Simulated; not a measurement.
# Molecular dynamics of CH6BFOSSi

Input file:

```yaml
crystal:
  periodic: [false, false, false]
  atoms:
    - { symbol: C, position_ang: [0.272343, -1.500473, -0.71442] }
    - { symbol: Si, position_ang: [0.01511, 0.035005, 0.415473] }
    - { symbol: O, position_ang: [1.465063, 0.188055, 1.358618] }
    - { symbol: S, position_ang: [-1.521909, -0.642144, 1.723883] }
    - { symbol: B, position_ang: [-0.343374, 1.72611, -0.613573] }
    - { symbol: F, position_ang: [-1.579603, 2.256942, -0.569588] }
    - { symbol: H, position_ang: [-0.629717, -1.755845, -1.221712] }
    - { symbol: H, position_ang: [0.585462, -2.395974, -0.076057] }
    - { symbol: H, position_ang: [1.07931, -1.390812, -1.479629] }
    - { symbol: H, position_ang: [1.803041, 1.147592, 1.182919] }
    - { symbol: H, position_ang: [-1.738568, 0.586157, 2.260081] }
    - { symbol: H, position_ang: [0.534721, 2.307906, -1.173441] }
basis:
  gaussian: { orbitals: STO-3G }
hamiltonian:
  xc: pbe
  dispersion: d4
md:
  timestep: 0.5
  n_steps: 400
  ensemble: nvt_nose_hoover
  temperature: 300.0
  initial_velocities: maxwell_boltzmann
  seed: 117077
scf:
  lower_state_search: "off"
```

Launched with:

```bash
$ dft run input.yaml --threads 1 --pin off --max-ram 2048MiB --backend cpu --events-out ev --progress --plain --runs-dir out
```

It goes on from the last frame of an earlier run, with new velocities.

Output, in part (step lines, the closing report, with atoms numbered from 0):

```
md step     0: t =     0.00 fs  T =   300.0 K  F+E_penalty+E_count = -24973.01389031 eV  E_kin = 0.387780 eV  conserved = -24972.62611032 eV  (16 SCF iters)
[... lines left out ...]
Total energy: -24972.78463639 eV, -917.7329082259 hartree
Atom 0 at     0.527863    -1.468582    -0.723423 Å, force     0.186083    -1.048173     0.619706 eV/Å
Atom 1 at     0.052061    -0.014094     0.381449 Å, force     1.099604    -0.379488     0.787303 eV/Å
Atom 2 at     1.538262     0.079544     1.301243 Å, force    -0.154196     0.119437     0.397997 eV/Å
Atom 3 at    -1.667926    -0.450752     1.669624 Å, force     0.031886     1.332833    -0.874605 eV/Å
Atom 4 at    -0.356412     1.621756    -0.633929 Å, force    -1.721984     1.177916     0.068180 eV/Å
Atom 5 at    -1.565779     2.159715    -0.351639 Å, force     0.697191    -0.255793    -0.155569 eV/Å
Atom 6 at     1.534927    -1.984672    -0.553480 Å, force    -1.270156     1.019926     0.051942 eV/Å
Atom 7 at     0.423069    -1.241328    -1.777492 Å, force     0.105305     0.218977    -0.796798 eV/Å
Atom 8 at    -0.267810    -2.190570    -0.491908 Å, force     0.101996    -0.676307    -0.240037 eV/Å
Atom 9 at     1.272179     0.437568     2.240086 Å, force    -0.087162     0.108613    -0.261136 eV/Å
Atom 10 at    -2.282296     0.787683     1.322697 Å, force     0.613138    -1.171372     0.293583 eV/Å
Atom 11 at     0.241531     2.264940    -1.445637 Å, force     0.398295    -0.446571     0.109433 eV/Å
Dipole moment:    -0.202380     0.249218     0.011674 e Å
```

The steps, from the saved trajectory:

| time (fs) | T (K) | potential energy less start (eV) | conserved less start (meV/atom) |
| --- | --- | --- | --- |
| 0.0 | 300 | 0.000 | 0.00 |
| 6.5 | 193 | 0.139 | 0.06 |
| 13.0 | 247 | 0.069 | -0.06 |
| 19.5 | 180 | 0.158 | 0.03 |
| 26.0 | 153 | 0.195 | 0.10 |
| 32.5 | 286 | 0.025 | -0.03 |
| 39.0 | 207 | 0.133 | 0.05 |
| 45.5 | 199 | 0.148 | 0.07 |
| 52.0 | 236 | 0.103 | -0.04 |
| 58.5 | 216 | 0.135 | -0.01 |
| 65.0 | 191 | 0.175 | 0.07 |
| 71.5 | 261 | 0.092 | -0.04 |
| 78.0 | 199 | 0.181 | 0.05 |
| 84.5 | 219 | 0.166 | 0.12 |
| 91.0 | 253 | 0.132 | 0.00 |
| 97.5 | 244 | 0.157 | 0.05 |
| 104.0 | 298 | 0.102 | 0.08 |
| 110.5 | 260 | 0.165 | -0.02 |
| 117.0 | 325 | 0.096 | 0.01 |
| 123.5 | 346 | 0.088 | 0.11 |
| 130.0 | 301 | 0.163 | 0.04 |
| 136.5 | 345 | 0.123 | 0.07 |
| 143.0 | 202 | 0.323 | 0.19 |
| 149.5 | 246 | 0.275 | 0.05 |
| 156.0 | 344 | 0.162 | 0.04 |
| 162.5 | 270 | 0.273 | 0.15 |
| 169.0 | 423 | 0.085 | -0.01 |
| 175.5 | 377 | 0.158 | 0.04 |
| 182.0 | 272 | 0.304 | 0.18 |
| 188.5 | 337 | 0.227 | 0.09 |
| 195.0 | 417 | 0.132 | 0.07 |

The run went to its last step. The conserved energy stayed within 0.19 meV per atom of its start (net change 0.03 meV per atom), so the integration is sound. A run of 0.2 ps of so small a system gives no equilibrium averages. Limits of this set-up: minimal basis.

The same pairs are bonded in the first frame and the last. Pairs count as bonded within 1.25 times the sum of covalent radii (0.12 Å more for H–H).

Last frame:

```xyz
12
Properties=species:S:1:pos:R:3
C 0.528 -1.469 -0.723
Si 0.052 -0.014 0.381
O 1.538 0.080 1.301
S -1.668 -0.451 1.670
B -0.356 1.622 -0.634
F -1.566 2.160 -0.352
H 1.535 -1.985 -0.553
H 0.423 -1.241 -1.778
H -0.268 -2.191 -0.492
H 1.272 0.438 2.240
H -2.282 0.788 1.323
H 0.241 2.265 -1.446
```

Run time: 14 min on 1 thread of Arm Neoverse V1 (shared host), peak memory 0.088 GiB.
